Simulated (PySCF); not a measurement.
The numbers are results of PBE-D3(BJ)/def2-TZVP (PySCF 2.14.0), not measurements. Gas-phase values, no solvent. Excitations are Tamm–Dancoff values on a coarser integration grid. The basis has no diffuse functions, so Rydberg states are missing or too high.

Reference species (SMILES): `CB(C)C` (neutral, multiplicity 1).

| Property | Result |
|---|---|
| LUMO | -1.19 eV |
| S1 excitation (TDA) | 6.10 eV |
| S1–T1 gap (TDA) | 0.55 eV |

Changed species: `CB` (2 of 3 CH3 replaced by H; the reference has 0 of 3 CH3 replaced by H).

### Question
What does the change do to the LUMO, S1 excitation (TDA) and S1–T1 gap (TDA)?

### Answer
the LUMO decreases by 1.07 eV, to -2.26 eV; the S1 excitation (TDA) falls by 0.61 eV, to 5.49 eV; the S1–T1 gap (TDA) rises by 0.13 eV, to 0.68 eV.
